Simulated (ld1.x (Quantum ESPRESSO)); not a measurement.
**Pseudopotential generation for niobium: RRKJ, revPBE, scalar-relativistic.**

The input file (ld1.x (Quantum ESPRESSO) 7.5):

```
&input
   title='Nb', zed=41., rel=1, dft='REVPBE', iswitch=3,
   config='[Kr] 4d4 5s0.5 5p0.5',
   nld=3, rlderiv=2.50, eminld=-6.0, emaxld=5.0, deld=0.02
 /
 &inputp
   pseudotype=2, tm=.false., lloc=2,
   nlcc=.false.,
   file_pseudopw='Nb.UPF', file_wfcaegen='ae.wfc', file_wfcncgen='nc.wfc', file_beta='beta', file_chi='chi'
 /
3
4S  1  0   2.00   0.00  1.50  1.50  0.0
4P  2  1   6.00   0.00  1.80  1.80  0.0
4D  3  2   4.00   0.00  2.30  2.30  0.0
 &test
   configts(1)='4s2 4p6 4d4 5s0.5 5p0.5'
 /
```

Command:

```bash
ld1.x < Nb.in > Nb.out
```

Resulting log (shortened: banner, matrices, multipoles, cross overlaps and the repeated all-electron block are left out):

```
Program LD1 v.7.5
     --------------------------- All-electron run ----------------------------

     Nb
     scalar relativistic calculation

     atomic number is 41.00
     dft =REVPBE   lsd =0 sic =0 latt =0  beta=0.20 tr2=1.0E-14
     Exchange-correlation= REVPBE
                           (   1   4   4   4   0   0   0)
     mesh =1227 r(mesh) = 100.62774 a.u. xmin = -7.00 dx = 0.01250
     1 Ry =  13.60569312 eV, c = 137.03599908

     n l     nl                  e(Ry)          e(Ha)          e(eV)
     1 0     1S 1( 2.00)     -1382.5193      -691.2597    -18810.1338
     2 0     2S 1( 2.00)      -193.4173       -96.7087     -2631.5767
     2 1     2P 1( 6.00)      -172.6865       -86.3433     -2349.5200
     3 0     3S 1( 2.00)       -32.3126       -16.1563      -439.6352
     3 1     3P 1( 6.00)       -25.5362       -12.7681      -347.4379
     4 0     4S 1( 2.00)        -4.3358        -2.1679       -58.9917
     4 1     4P 1( 6.00)        -2.5825        -1.2913       -35.1370
     3 2     3D 1(10.00)       -14.4676        -7.2338      -196.8416
     4 2     4D 1( 4.00)        -0.2633        -0.1317        -3.5826
     5 0     5S 1( 0.50)        -0.3179        -0.1590        -4.3256
     5 1     5P 1( 0.50)        -0.1028        -0.0514        -1.3986

     final scf error:  5.2E-15 reached in  29 iterations

     Etot =   -7639.514812 Ry,   -3819.757406 Ha, -103940.894146 eV

     Ekin =    7865.936814 Ry,    3932.968407 Ha,  107021.522416 eV
     Encl =  -18402.903083 Ry,   -9201.451541 Ha, -250384.251916 eV
     Eh   =    3135.152990 Ry,    1567.576495 Ha,   42655.929470 eV
     Exc  =    -237.701533 Ry,    -118.850767 Ha,   -3234.094116 eV

     normalization and overlap integrals

     s(1S/1S) =  1.000000  <r> =   0.0361  <r2> =    0.0018  r(max) =   0.0235
     s(2S/2S) =  1.000000  <r> =   0.1580  <r2> =    0.0294  r(max) =   0.1335
     s(2P/2P) =  1.000000  <r> =   0.1377  <r2> =    0.0232  r(max) =   0.1066
     s(3S/3S) =  1.000000  <r> =   0.4431  <r2> =    0.2250  r(max) =   0.3961
     s(3P/3P) =  1.000000  <r> =   0.4457  <r2> =    0.2314  r(max) =   0.3912
     s(4S/4S) =  1.000000  <r> =   1.1600  <r2> =    1.5264  r(max) =   1.0371
     s(4P/4P) =  1.000000  <r> =   1.3036  <r2> =    1.9519  r(max) =   1.1179
     s(3D/3D) =  1.000000  <r> =   0.4329  <r2> =    0.2260  r(max) =   0.3367
     s(4D/4D) =  1.000000  <r> =   2.1744  <r2> =    6.0044  r(max) =   1.4902
     s(5S/5S) =  1.000000  <r> =   3.6972  <r2> =   15.7280  r(max) =   3.0769
     s(5P/5P) =  1.000000  <r> =   5.4605  <r2> =   35.3360  r(max) =   4.2056

     ------------------------ End of All-electron run ------------------------

     --------------------- Generating NC pseudopotential ---------------------

      Generating local pot.: lloc=2, matching radius rcloc =   2.3000

      Wfc   4S  rcut= 1.509  Estimated cut-off energy=       57.48 Ry
      This function has    0 nodes for 0 < r <    1.509

      Wfc   4P  rcut= 1.798  Estimated cut-off energy=       56.24 Ry
      This function has    0 nodes for 0 < r <    1.798

     ------------------- End of pseudopotential generation -------------------

     Computing logarithmic derivative in   2.50352
     Message from routine run_pseudo:
     Warning: convergence not achieved
     Computing logarithmic derivative in   2.50352
     Computing the partial wave expansion
     R is outside the sphere for l=    0 j= 0.00
     R is outside the sphere for l=    1 j= 0.00
       no projector for channel:   2

     ---------------------- Testing the pseudopotential ----------------------

     Nb
     scalar relativistic calculation

     atomic number is 41.00   valence charge is 13.00
     dft =REVPBE   lsd =0 sic =0 latt =0  beta=0.20 tr2=1.0E-14
     mesh =1227 r(mesh) = 100.62774 xmin = -7.00 dx = 0.01250

     n l     nl             e AE (Ry)        e PS (Ry)    De AE-PS (Ry)
     1 0     4S   1( 2.00)       -4.33581       -4.33581       -0.00000
     2 1     4P   1( 6.00)       -2.58252       -2.58252       -0.00000
     3 2     4D   1( 4.00)       -0.26331       -0.26331        0.00000
     2 0     5S   1( 0.50)       -0.31793       -0.31415       -0.00377
     3 1     5P   1( 0.50)       -0.10279       -0.10236       -0.00044

     eps = 5.5E-11  iter =201

     Etot =   -7639.514812 Ry,   -3819.757406 Ha, -103940.894146 eV
     Etotps =  -113.190562 Ry,     -56.595281 Ha,   -1540.036046 eV

     Ekin =      36.758511 Ry,      18.379256 Ha,     500.125024 eV
     Encl =    -233.155995 Ry,    -116.577997 Ha,   -3172.248915 eV
     Ehrt =      91.684901 Ry,      45.842450 Ha,    1247.436624 eV
     Ecxc =     -13.330211 Ry,      -6.665105 Ha,    -181.366758 eV
     Epseu=       4.852232 Ry,       2.426116 Ha,      66.017979 eV

     ---------------------- End of pseudopotential test ----------------------
```

Generation and configuration tests took about 3.2 s on one core of a shared server CPU.
